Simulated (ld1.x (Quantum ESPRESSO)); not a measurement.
W: TM pseudisation with PBEsol, scalar-relativistic reference atom.

```json
{
 "Element": "W",
 "Generator": "ld1.x (Quantum ESPRESSO) 7.5",
 "Type": "norm-conserving Troullier–Martins (Kleinman–Bylander form)",
 "Functional": "PBEsol",
 "Relativity": "scalar-relativistic",
 "Frozen core": "[Kr] 4d10 4f14 5s2",
 "Valence charge": "12",
 "Reference configuration": "5p6 5d4 6s1 6p0 (charge +1)",
 "Partial waves": "6s (bound): rc 1.95 bohr; 5p (bound): rc 1.35 bohr; 5d (bound): rc 1.70 bohr",
 "Local potential": "the d channel",
 "Core correction": "a·sin(br)/r model core inside 0.85 bohr"
}
```

What the tests gave:

```
Cutoffs needed      : 100 Ry and 120 Ry (the cutoffs (Ry, on a coarse ladder) from which the occupation-weighted sum of valence levels, in a spherical-Bessel basis at the reference potential, stays within 10 and 1 mRy of its value at 400 Ry)
Ghost test          : ghost states, extra bound levels that the all-electron valence spectrum of the same l lacks: p at -78.8 eV, s at -40.2 eV; a true bound ghost makes a file unfit for plane-wave use (spherical-Bessel basis up to 400 Ry, 20 bohr box)
Configuration tests : 1 of 7 tests not solved or not reliable; not counted: 5p6 5d4 6s0 6p2 (solver errors, printed error -9.8 eV)
```

Generation and tests took about 1.6 s on one core of a shared server CPU.
